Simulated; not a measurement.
Reactions of H$_{6}$NOSbSi (`[OH][SbH][NH][SiH3]`).

Calculated with an electronic-structure code (gas phase, PBE0-D4/def2-TZVP geometries, no zero-point term in ΔE). CCSD(T)/CBS is the MP2 limit (def2-TZVPP, def2-QZVPP) plus CCSD(T) − MP2 in def2-TZVPP, frozen cores. This one scheme is used for every species. Elements past krypton have def2 core potentials. For Br, Ge, Sb outer-core shells are correlated without core-valence functions, which leaves a few kJ/mol of doubt a bond. Scalar relativity is left out up to krypton. Each species was taken in one conformer, which may not be the lowest.

(1) Order these by ΔE at CCSD(T)/CBS, lowest first. (An estimate is asked.)
A. `[OH][SbH][NH][SiH3]` + `BC(=C)O` → `C=C(O)B[SiH3]` + `[NH2][SbH][OH]`
B. `[OH][SbH][NH][SiH3]` + H₂ → `[OH][SbH2]` + `N[SiH3]`
C. `[OH][SbH][NH][SiH3]` + `[OH][GeH2][SH]` → `[SiH3][O][GeH2][SH]` + `[NH2][SbH][OH]`
D. `[OH][SbH][NH][SiH3]` + `CB(C)O` → `CB(C)O[SiH3]` + `[NH2][SbH][OH]`
E. `[OH][SbH][NH][SiH3]` + `N[SiH2][Al]([NH2])[F]` → `N[SiH2][SbH][OH]` + `[NH2][Al]([F])[NH][SiH3]`
F. `[OH][SbH][NH][SiH3]` + HBr → `[OH][SbH][Br]` + `N[SiH3]`

Largest T1 diagnostic: 0.014, for `[NH2][SbH][OH]`.

Answers

(1) E (-103.7 kJ/mol), F (-76.0 kJ/mol), C (-38.4 kJ/mol), D (-19.1 kJ/mol), B (+9.4 kJ/mol), A (+77.0 kJ/mol).

Wall-clock times of runs on species here (2 to 14 atoms): PBE0-D4/def2-TZVPP single point (16 runs), 0.05 to 15 s each; CCSD(T)/def2-TZVPP single point (16 runs), 0.1 s to 7.3 min each. They ran on 2 to 4 threads of various AMD EPYC, Arm Neoverse and Intel Xeon processors (where recorded). Some hosts were shared, and the program was a development build.
